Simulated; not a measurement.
Family: 14-atom H-ended GeSn nanodots. Isolated molecules, 0 K electronic values unless said otherwise. Each species was relaxed from one start; no search for lower structures was made at this level. In the def2 sets, heavy atoms carry core potentials. All members: neutral, multiplicity 1. Level: PBE-D3(BJ)/def2-SVP.  The sites of the replaced atoms aren't shown; other arrangements give other values. Orbital energies are measured against the vacuum level.

```csv
species,k (number of Sn atoms),LUMO (eV)
Ge14H20 nanodot,0,-1.50
"Ge13Sn1H20 nanodot, form with Sn on one chosen set of sites",1,withheld
"Ge12Sn2H20 nanodot, form with Sn on one chosen set of sites",2,-1.82
"Ge11Sn3H20 nanodot, form with Sn on one chosen set of sites",3,-1.82
"Ge10Sn4H20 nanodot, form with Sn on one chosen set of sites",4,-1.85
"Ge6Sn8H20 nanodot, form with Sn on one chosen set of sites",8,-2.27
```

Fit LUMO = a + b·x to the 5 complete rows by least squares, with x = k, the number of Sn atoms. Give a, b and the rms residual, and predict the withheld value.

Means of the 5 rows: x̄ = 3.4, ȳ = -1.852 eV. Σ(x − x̄)² = 35.2 and Σ(x − x̄)(y − ȳ) = -3.176, so b = -0.090 and a = ȳ − b·x̄ = -1.546 eV. The rms residual is 0.053 eV. At x = 1 the line gives -1.64 eV. The run for Ge13Sn1H20 nanodot, form with Sn on one chosen set of sites gave -1.74 eV, so the line is off by 0.10 eV, within twice the rms residual.

Codes: unnamed code.
